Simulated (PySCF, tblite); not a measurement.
Compound: C8H14Si.
SMILES with atom numbers: `[CH2:1]=[CH:2][CH2:3][C:4]1=[CH:5][C@@H:6]([CH3:7])[SiH2:8][CH2:9]1` (hydrogens: H10, H11 on C1; H12 on C2; H13, H14 on C3; H15 on C5; H16 on C6; H17, H18, H19 on C7; H20, H21 on Si8; H22, H23 on C9)

Structure used (GFN2-xTB), in Å, numbered top down from 1:
```
atom  x, y, z in Å
C1     3.5353   -0.4811    0.9327
C2     2.5394   -0.6656    0.0869
C3     1.8385    0.4321   -0.6553
C4     0.3825    0.4731   -0.2779
C5    -0.6110    0.1332   -1.0853
C6    -2.0299    0.1829   -0.5916
C7    -2.6926   -1.1893   -0.7193
Si8   -1.8595    0.8171    1.2073
C9     0.0414    0.9099    1.1219
H10    3.9309    0.5010    1.1380
H11    4.0043   -1.3005    1.4511
H12    2.1565   -1.6609   -0.1018
H13    1.9294    0.2527   -1.7304
H14    2.3095    1.3905   -0.4201
H15   -0.4400   -0.1968   -2.1015
H16   -2.5948    0.8809   -1.2197
H17   -2.6782   -1.5310   -1.7540
H18   -2.1675   -1.9234   -0.1120
H19   -3.7273   -1.1468   -0.3860
H20   -2.3465   -0.1464    2.1982
H21   -2.4981    2.1212    1.4116
H22    0.5435    0.2598    1.8410
H23    0.4295    1.9143    1.3007
```

Method used: PBE0/pcSseg-1 in PySCF (dipole) on a GFN2-xTB geometry, gas phase.

Masses are those of the commonest isotopes; rigid-rotor values at the optimised geometry. The values belong to one conformer with, in the numbering `[CH2:1]=[CH:2][CH2:3][C:4]1=[CH:5][C@@H:6]([CH3:7])[SiH2:8][CH2:9]1`, C1–C2–C3–C4 -118°, C2–C3–C4–C5 -110°.

(1) Give the principal moments of inertia and the rotational constants in cm⁻¹.

(2) Classify the top.

(3) Is it planar, by Δ = Ic − Ia − Ib?

(4) Where do the levels up to J = 5 lie, in MHz?

(5) Predict some low-J microwave lines.

(6) Estimate the classical rotational partition function at 50 K, 298.15 K and 500 K.

## Answers

(1) Ia = 198.57, Ib = 652.26, Ic = 743.99 u·Å²; 505379 MHz·u·Å²/I gives 2545, 774.8 and 679.3 MHz, that is A = 0.08490, B = 0.02584, C = 0.02266 cm⁻¹.

(2) An asymmetric top. Ray's parameter κ = (2B − A − C)/(A − C) = -0.898; −1 is the prolate and +1 the oblate limit.

(3) Not planar: Δ = Ic − Ia − Ib = -106.84 u·Å². For a rigid frame Δ = −2 Σ m c², so Σ m c² = 53.42 u·Å² lies off the ab plane: 19.24 from hydrogen and 34.18 from heavier atoms. The atom farthest from that plane is 1.78 Å away.

(4) Above 0(0,0):
J = 1: 1(0,1) 1454, 1(1,1) 3224, 1(1,0) 3320
J = 2: 2(0,2) 4359, 2(1,2) 6037, 2(1,1) 6324, 2(2,1) 11635, 2(2,0) 11638
J = 3: 3(0,3) 8706, 3(1,3) 10254, 3(1,2) 10827, 3(2,2) 15997, 3(2,1) 16016, 3(3,1) 25090, 3(3,0) 25090
J = 4: 4(0,4) 14485, 4(1,4) 15872, 4(1,3) 16826, 4(2,3) 21810, 4(2,2) 21866, 4(3,2) 30913, 4(3,1) 30914, 4(4,1) 43633, 4(4,0) 43633
J = 5: 5(0,5) 21682, 5(1,5) 22888, 5(1,4) 24318, 5(2,4) 29072, 5(2,3) 29202, 5(3,3) 38196, 5(3,2) 38198, 5(4,2) 50912, 5(4,1) 50912, 5(5,1) 67267, 5(5,0) 67267
The levels of one J sum to (2J + 1)J(J + 1)(A + B + C)/3.

(5) The dipole components are |μa| = 0.05 D, |μb| = 0.14 D, |μc| = 0.11 D. The squared components, which scale the intensities, stand as 0.15 : 1.00 : 0.62 (a : b : c). Some lines, for components of 0.1 D or more:

| type | branch | J(Ka,Kc) | MHz | lower level (cm⁻¹) |
| --- | --- | --- | --- | --- |
| c | Q | 1(1,1) ← 1(0,1) | 1770 | 0.049 |
| b | Q | 3(1,2) ← 3(0,3) | 2121 | 0.290 |
| b | R | 4(0,4) ← 3(1,3) | 4231 | 0.342 |
| b | Q | 4(2,2) ← 4(1,3) | 5040 | 0.561 |
| c | Q | 3(2,2) ← 3(1,2) | 5170 | 0.361 |
| b | Q | 3(2,1) ← 3(1,2) | 5189 | 0.361 |
| b | R | 3(1,3) ← 2(0,2) | 5895 | 0.145 |
| c | R | 3(1,2) ← 2(0,2) | 6468 | 0.145 |
| b | R | 4(1,4) ← 3(0,3) | 7166 | 0.290 |
| c | Q | 4(3,2) ← 4(2,2) | 9047 | 0.729 |
| b | Q | 4(3,1) ← 4(2,2) | 9048 | 0.729 |
| b | Q | 3(3,1) ← 3(2,2) | 9093 | 0.534 |
| c | Q | 4(4,1) ← 4(3,1) | 12719 | 1.031 |
| b | R | 3(3,0) ← 2(2,1) | 13455 | 0.388 |
| b | R | 4(3,2) ← 3(2,1) | 14898 | 0.534 |
| b | R | 4(4,1) ← 3(3,0) | 18544 | 0.837 |
| c | R | 4(4,1) ← 3(3,1) | 18544 | 0.837 |

(6) Point group C1, symmetry number σ = 1; q = (√π/σ)·√((kT/h)³/(ABC)), k/h = 20836.6 MHz/K: 51500 at 50 K, 750000 at 298.15 K, 1630000 at 500 K.

Its GFN2-xTB frequencies are all real (lowest 31 cm⁻¹). These are rigid-rotor constants of the computed structure; measured ground-state constants (B0) also hold zero-point vibration. A rigid rotor knows nothing of internal rotation, which can split or shift real lines.

On one thread, Arm Neoverse N1 (aarch64), no GPU, shared host, this took 1.9 min of wall time (with the writing of density and orbital grids) and 1.1 GiB of memory at its peak. This is the PBE0/pcSseg-1 job that gave the dipole, with the shieldings it also computed.
